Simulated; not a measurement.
Reactions of `NB(N)Cl`.

Isolated molecules relaxed with PBE0-D4/def2-TZVP; ΔE leaves out vibrations. CCSD(T)/CBS is the MP2 limit (def2-TZVPP, def2-QZVPP) plus CCSD(T) − MP2 in def2-TZVPP, frozen cores. This one scheme is used for every species. DFT in def2-TZVPP. Elements past krypton have def2 core potentials. For Ge, In outer-core shells are correlated without core-valence functions, which leaves a few kJ/mol of doubt a bond. Scalar relativity is left out up to krypton. One conformer a species, not always the lowest.

```tsv
reaction	CCSD(T)/CBS(def2) (kJ/mol)
`NB(N)Cl` + `CC(C)S` → `CB(N)Cl` + `CC(N)S`	114
`NB(N)Cl` + `C#CCCCC` → `CCB(N)N` + `C#CCCCl`	?
`NB(N)Cl` + `[F][In]([F])[O][SiH3]` → `NB(Cl)O[SiH3]` + `[NH2][In]([F])[F]`	?
`NB(N)Cl` + `[F][Al]([SH])[SH]` → `NB(F)Cl` + `[NH2][Al]([SH])[SH]`	54
`NB(N)Cl` + `OC=S` → `NB(Cl)OC=S` + NH₃	-14
`NB(N)Cl` + `OC(=S)[O][GeH3]` → `NB(Cl)[O][GeH3]` + `NC(O)=S`	-49
`NB(N)Cl` + H₂O → `NB(O)Cl` + NH₃	-26
`NB(N)Cl` + H₂S → `NB(S)Cl` + NH₃	32
`NB(N)Cl` + `Cl[SiH](Cl)[O][GeH3]` → `NB(Cl)[O][GeH3]` + `N[SiH](Cl)Cl`	?
`NB(N)Cl` + `O[CH2][Zn][SH]` → `NB(Cl)CO` + `[NH2][Zn][SH]`	27
```

Task: Fill in the missing values. (Estimate.)

Result: the program gave: `NB(N)Cl` + `C#CCCCC` → `CCB(N)N` + `C#CCCCl`: +118.4 kJ/mol; `NB(N)Cl` + `[F][In]([F])[O][SiH3]` → `NB(Cl)O[SiH3]` + `[NH2][In]([F])[F]`: -6.3 kJ/mol; `NB(N)Cl` + `Cl[SiH](Cl)[O][GeH3]` → `NB(Cl)[O][GeH3]` + `N[SiH](Cl)Cl`: +41.4 kJ/mol.

Largest T1 diagnostic: 0.018, for `OC=S`.

Wall times of runs on species here (3 to 16 atoms): PBE0-D4/def2-TZVPP single point (28 runs), 0.2 to 4.2 s each on 2 to 4 threads, plus one NVIDIA H100 GPU for one of the runs; PBE0-D4/def2-TZVP vibrational analysis (24 runs), 0.8 s to 3.2 min each on 2 to 4 threads, plus one NVIDIA H100 GPU for one of the runs. They ran on various AMD EPYC, Arm Neoverse and Intel Xeon processors (where recorded). Some hosts and some GPUs were shared with other jobs. The program was a development build.
